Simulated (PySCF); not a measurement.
Isomers of C6H6O2, one conformer each; single-point electronic energies without zero-point terms and without any empirical dispersion term.

All values: wB97X-D/pcSseg-2 (PySCF, non-relativistic), each on one gas-phase PBE0-D3(BJ)/def2-TZVP geometry that isn't relaxed in the solvent. The solvent is an IEF-PCM continuum (van der Waals radii × 1.2). Specific hydrogen bonds and non-electrostatic terms are outside this model.

```
           isomer  relative energy, gas (kJ/mol)  dipole (D)
  `CC(=O)c1ccco1`                            0.0        3.31
`C(C)(c1ccoc1)=O`                            7.4        3.24
```

**Question.** How do the relative energies look in chloroform (ε = 4.711)?

**Answer.** 
```tsv
isomer	relative energy, solvent (kJ/mol)	E(solvent) − E(gas) (kJ/mol)	dipole in solvent (D)
`CC(=O)c1ccco1`	0.0	-19.6	4.17
`C(C)(c1ccoc1)=O`	6.4	-20.6	4.05
```

The order is unchanged. Conformers: `[CH3:1][C:2](=[O:3])[c:4]1[cH:5][cH:6][cH:7][o:8]1` with C1–C2–C4–C5 180°; `[CH3:1][C:2](=[O:3])[c:4]1[cH:5][cH:6][o:7][cH:8]1` with C1–C2–C4–C5 0°. `C(C)(c1ccoc1)=O` gains most from the continuum, while `CC(=O)c1ccco1` has the largest gas-phase dipole. The gains span 1.0 kJ/mol, the gas-phase energies 7.4 kJ/mol.

Run times: 4 timed runs behind this (wB97X-D/pcSseg-2 NMR shielding; inputs of 14 atoms) took 66 s to 1.8 min of wall time each, on one thread of Arm Neoverse V1 or Intel Xeon 6975P-C. The hosts were shared with other jobs, which can slow a run.
